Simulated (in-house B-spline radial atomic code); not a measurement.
Whole-atom quantities along the 35-electron series, configuration [Ar] 3d10 4s2 4p5. Breit and QED terms are first order and not part of the total energy; the density at the nucleus is averaged over the nuclear charge. Computed with a radial B-spline atomic code at the basis-set limit: Dirac-Hartree-Fock, average of the configuration, finite nuclei.

| ion | Z | E/Z² (Eh) | Σ<r²> (bohr²) | n(0)/Z³ (bohr⁻³) | Lamb diamagnetic shielding (ppm) | repulsion over attraction | Breit energy (eV) | self-energy (eV) | vacuum polarisation (eV) | Dirac less non-relativistic energy (Eh) |
| --- | --- | --- | --- | --- | --- | --- | --- | --- | --- | --- |
| Ac54+ | 89 | -2.9697 | 1.2588 | 6.0942 | 11213.1 | 0.070836 | 848.33 | 800.74 | -180.39 | -2028.56 |
| Th55+ | 90 | -2.9827 | 1.2202 | 6.3268 | 11414.5 | 0.06988 | 882.21 | 839.49 | -191.97 | -2137.79 |
| Pa56+ | 91 | -2.9959 | 1.1832 | 6.6966 | 11620.7 | 0.06893 | 917.24 | 880.03 | -204.62 | -2252.78 |
| U57+ | 92 | ? | ? | ? | ? | ? | ? | ? | ? | ? |
| Np58+ | 93 | -3.0225 | 1.1136 | 7.3642 | 12043.7 | 0.067073 | 990.52 | 966.71 | -232.06 | -2497.88 |
| Pu59+ | 94 | -3.0359 | 1.0809 | 7.6274 | 12260.4 | 0.066167 | 1028.81 | 1013.06 | -246.82 | -2628.15 |
| Am60+ | 95 | ? | ? | ? | ? | ? | ? | ? | ? | ? |
| Cm61+ | 96 | -3.0634 | 1.0191 | 8.5217 | 12710.5 | 0.06437 | 1109.25 | 1112.34 | -280.31 | -2908.77 |
| Bk62+ | 97 | -3.0773 | 0.9899 | 8.9799 | 12942.5 | 0.063488 | 1151.35 | 1165.36 | -298.65 | -3058.45 |
| Cf63+ | 98 | -3.0914 | 0.96184 | 9.439 | 13179.4 | 0.062616 | 1194.75 | 1220.74 | -318.12 | -3214.66 |
| Es64+ | 99 | -3.1057 | 0.9348 | 9.9511 | 13421.9 | 0.061752 | 1239.54 | 1278.62 | -338.99 | -3378.06 |
| Fm65+ | 100 | -3.1201 | 0.90874 | 10.463 | 13669.7 | 0.060897 | 1285.72 | 1339.13 | -361.15 | -3548.55 |
| Md66+ | 101 | ? | ? | ? | ? | ? | ? | ? | ? | ? |
| No67+ | 102 | -3.1497 | 0.85936 | 11.666 | 14184.6 | 0.059207 | 1382.59 | 1468.87 | -410.44 | -3913.42 |
| Lr68+ | 103 | -3.1648 | 0.83596 | 12.267 | 14451.1 | 0.058375 | 1433.31 | 1538.44 | -437.41 | -4107.73 |
| Rf69+ | 104 | -3.1801 | 0.81337 | 12.972 | 14725.4 | 0.057547 | 1485.73 | 1611.52 | -466.55 | -4311.3 |
| Db70+ | 105 | -3.1958 | 0.79154 | 13.728 | 15007.2 | 0.056725 | 1539.85 | 1688.38 | -497.76 | -4524.04 |
| Sg71+ | 106 | -3.2117 | 0.77044 | 14.537 | 15296.9 | 0.055908 | 1595.75 | 1769.35 | -531.2 | -4746.38 |
| Bh72+ | 107 | -3.2279 | 0.75003 | 15.405 | 15595 | 0.055096 | 1653.51 | 1854.73 | -567.07 | -4978.79 |

(1) Fill in the row of U57+.

(2) Fill in the row of Am60+.

(3) Fill in the row of Md66+.

(4) With what power of Z does the column «Dirac less non-relativistic energy (Eh)» change over this range?

## Answers

(1) E/Z² (Eh): -3.0091; Σ<r²> (bohr²): 1.1477; n(0)/Z³ (bohr⁻³): 6.9281; Lamb diamagnetic shielding (ppm): 11829.3; repulsion over attraction: 0.068001; Breit energy (eV): 953.25; self-energy (eV): 922.36; vacuum polarisation (eV): -217.64; Dirac less non-relativistic energy (Eh): -2372.

(2) E/Z² (Eh): -3.0495; Σ<r²> (bohr²): 1.0494; n(0)/Z³ (bohr⁻³): 8.017; Lamb diamagnetic shielding (ppm): 12482.6; repulsion over attraction: 0.065266; Breit energy (eV): 1068.37; self-energy (eV): 1061.58; vacuum polarisation (eV): -262.88; Dirac less non-relativistic energy (Eh): -2765.04.

(3) E/Z² (Eh): -3.1348; Σ<r²> (bohr²): 0.88361; n(0)/Z³ (bohr⁻³): 11.045; Lamb diamagnetic shielding (ppm): 13924; repulsion over attraction: 0.060048; Breit energy (eV): 1333.39; self-energy (eV): 1402.49; vacuum polarisation (eV): -384.97; Dirac less non-relativistic energy (Eh): -3726.97.

(4) A fit of the logarithm of its size against log Z from Z = 89 to 107 has slope 4.87. An unscreened hydrogenic electron would give 4 at low Z; screening and relativity both raise the apparent power.

Time and hardware: 38 timed runs behind this took 0.04 to 1 s of wall time each (median 0.24 s), on one thread (processor not recorded).
